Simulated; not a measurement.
The einsteinium ion Es+, 98 electrons, occupied as [Rn] 5f11 7s1 (the NIST ground configuration). All-electron calculation, Dirac Kohn-Sham, PBE, spin-unpolarised, spherical densities, finite nucleus; open shells fill j = l - 1/2 first; Fermi nuclear charge, rms radius 5.85 fm (estimated from 0.836 A^(1/3) + 0.57 fm). Program: a radial shooting solver on a logarithmic mesh with Libxc functionals.

Normalised radial functions P(r) = r R(r) (large component), r in bohr:

```
   r/bohr * 6p3/2 (the largest magnitude, 0.896, reaches the edge; | marks zero)
0.0005966                             *
0.0007001                             *
0.0008216                             *
0.0009565                             *
 0.001122                             *
 0.001317                             *
 0.001546                             *
 0.001814                             *
 0.002129                             *
 0.002498                             *
 0.002931                             *
 0.003413                             *
 0.004005                             |*
   0.0047                             |*
 0.005515                             |*
 0.006472                             |*
 0.007595                             |*
 0.008913                             | *
  0.01046                             | *
  0.01218                             |  *
  0.01429                             |  *
  0.01677                             |   *
  0.01968                             |   *
  0.02309                             |    *
   0.0271                             |    *
   0.0318                             |    *
  0.03732                             |   *
  0.04344                             |  *
  0.05098                             |*
  0.05983                            *|
  0.07021                          *  |
  0.08239                        *    |
  0.09669                      *      |
   0.1135                       *     |
   0.1332                         *   |
    0.155                            *|
   0.1819                             |   *
   0.2135                             |       *
   0.2505                             |        *
    0.294                             |      *
    0.345                             | *
   0.4048                        *    |
   0.4751                 *           |
   0.5531               *             |
    0.649                  *          |
   0.7616                          *  |
   0.8938                             |      *
    1.049                             |                *
    1.231                             |                       *
    1.444                             |                          *
    1.695                             |                         *
    1.973                             |                     *
    2.316                             |                *
    2.718                             |          *
    3.189                             |      *
    3.742                             |   *
    4.392                             | *
    5.154                             |*
    6.048                             *
    7.041                             *
    8.262                             *
    9.696                             *
    11.38                             *
```

6p3/2: eigenvalue -28.159 eV, 4 radial nodes at r = 0.0568, 0.159, 0.360, 0.802 bohr, <r> = 1.71 bohr, 90 % of the charge inside 2.50 bohr.

Cost: the run behind this took 0.28 s on one thread (processor not recorded).
